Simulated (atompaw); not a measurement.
## rhenium: PAW (atompaw) pseudisation with PBE, scalar-relativistic reference atom.

Input for atompaw 4.2.0.5:

```
Re 75
GGA-PBE scalarrelativistic loggrid 2001 logderivrange -2 5 176
6 6 5 4 0 0
6 0 1.5
6 1 0.5
5 2 5
0 0 0
c
c
c
c
c
v
c
c
c
c
v
c
c
v
c
2
3.00 2.35 2.95 1.80
y
-0.15
n
y
1.45
n
y
-0.15
n
bloechl besselshape
3 -0.5 troulliermartins
PWSCFOUT
UPFDX 0.0125d0 UPFXMIN -7.d0 UPFZMESH 75.d0
END
```

Command:

```bash
atompaw < Re.input > Re.log
```

Resulting log (summary file):

```
[... start of the log left out ...]
   Valence                  :     -674.61977945160879

 PAW parameters:
       lmax =            2
         rc =    3.0181283919792654
        irc =         1522
   rc_shape =    2.3591780013915855
    rc_vloc =    2.9568071113954466
    rc_core =    1.8066240809838441
   Vloc: Norm-conserving Troullier-Martins with l= 3;e=  -5.0000E-01
   Projector type: Bloechl + Gram-Schmidt ortho.
   Bessel compensation charge shape zeroed at   2.3592E+00

 Number of basis functions     6
 No.   n  nodes  l      Energy         Cp coeff         Occ
  1    6    5    0   -0.4807921E+00 -0.7242064E+01  0.1500000E+01
  2  999    6    0   -0.1500000E+00  0.3863734E+00  0.0000000E+00
  3    6    4    1   -0.1287914E+00 -0.8561840E+01  0.5000000E+00
  4  999    5    1    0.1450000E+01  0.2963363E+01  0.0000000E+00
  5    5    2    2   -0.4536130E+00  0.2397194E+01  0.5000000E+01
  6  999    3    2   -0.1500000E+00  0.2733119E+01  0.0000000E+00

 Eigenvalues of overlap operator (in the basis of projectors):
    1       -4.32801413E-03
    2        3.47668980E-03
    3        2.53749795E-02
    4        8.37579629E-01
    5        3.50438544E+00
    6        7.73437540E+00

The overlap operator has at least one negative eigenvalue!
It might be not positive definite...
Program is stopping.
This probably means that your projectors are too similar
or that your PAW basis is incomplete.
Advice: try to change your input parameters (f.i. : reference energies).
```

The run stopped because the overlap operator built from these waves and projectors is not positive definite.

The run took about 18 s on one core of a shared server CPU.
